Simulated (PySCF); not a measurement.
Gas-phase equilibrium of 1 mol NH₃, 1.6 mol H₂ at 1400 K and 0.00133 bar, among 8 species (NH, N₂, H, H₂, N₂H₂, N, NH₃, NH₂). Only gases are allowed; each row takes one source of thermochemistry for all species, and Cantera finds the minimum.

Method: PySCF energies (xtb for GFN2) plus ideal-gas RRHO corrections (1 bar). 'Table' is the NASA 1993 thermochemical table (part measured, part estimated). † marks an energy on the PBE0/def2-TZVP geometry and frequencies; other levels use their own. MP2 freezes the core. Open shells (unrestricted) among the columns below: H (multiplicity 2); the rest are closed-shell singlets. GFN2 has no spin-polarisation term. MP2 isn't extrapolated to the basis-set limit. The harmonic model lacks anharmonicity and excited electronic states, which grow with temperature; levels with a mode under 35 cm⁻¹ are left out.

Molecules larger than those listed are left out. Table species left out: N2H4.

Mole fractions:

```tsv
thermochemistry	x H₂	x N₂	x H	x NH₃
table	0.86	0.14	0.00012	3.4e-8
GFN2-xTB	0.86	0.14	9.5e-6	0.00013
MP2/def2-SVP†	0.86	0.14	0.00096	4.0e-9
PBE0/def2-TZVP	0.86	0.14	0.00033	1.3e-7
r2SCAN/def2-TZVP†	0.86	0.14	0.00019	4.8e-8
LDA/def2-TZVP†	0.86	0.14	6.9e-5	2.2e-6
ωB97M-V/def2-TZVP†	0.86	0.14	0.00016	3.0e-8
```
The most sensitive of these is NH₃: it spans a factor of 10^4.5 over these rows; at this temperature one factor of ten is RT ln 10 = 27 kJ/mol.
